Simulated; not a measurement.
Trial structure: Disilazane (intended: SMILES [SiH3]N[SiH3]), positions of Si1 and N2 exchanged.

```xyz
10

Si     0.0693    -0.0987    -0.5924
N      1.5077    -0.2739     0.3571
Si    -1.5239     0.3758    -0.1074
H      2.5992    -0.4164    -0.6078
H      1.6328     0.9350     1.1659
H      1.4564    -1.4543     1.2292
H      0.0936    -0.6024    -1.4653
H     -2.2067    -0.6704     0.6642
H     -2.2484     0.6283    -1.3529
H     -1.3800     1.5772     0.7094
```
Charge 0, spin multiplicity 1.

**Question.** What does the optimisation end at, by PBE0/def2-TZVP, restricted as run?

**Answer.** After 21 energy evaluations the energy has fallen by 358.5 kcal/mol and it rearranges. Against the start: Newly counted as bonds: N2–H4 (1.46 → 1.01 Å), N2–H5 (1.46 → 1.01 Å), N2–H6 (1.47 → 1.02 Å). The end point (C1): minimum.

Final geometry:
```xyz
10

Si     0.6018     0.5302    -1.2221
N      1.5081    -0.3084     0.3998
Si    -1.4893     0.5170    -0.0853
H      2.3734    -0.7512     0.1076
H      1.7436     0.4053     1.0818
H      0.9253    -1.0049     0.8563
H      0.3286    -0.8804    -1.7369
H     -1.5922    -0.6209     0.8980
H     -2.6363     0.3726    -1.0287
H     -1.7631     1.7409     0.7296
```

Another start of this set ends 42.0 kcal/mol lower at this level (the intended structure, SMILES [SiH3]N[SiH3]; Cs). Bonds are judged by distance (1.2 times the sum of covalent radii, 1.32 for bridging hydrogen, 1.5 where pieces are held stiffly; atoms across a flat four-ring of two O, N, S or halogen bridges, and doubly bridged s-block atoms, are not joined).

The first relaxation and Hessian took around 2.5 core-minutes (rough).
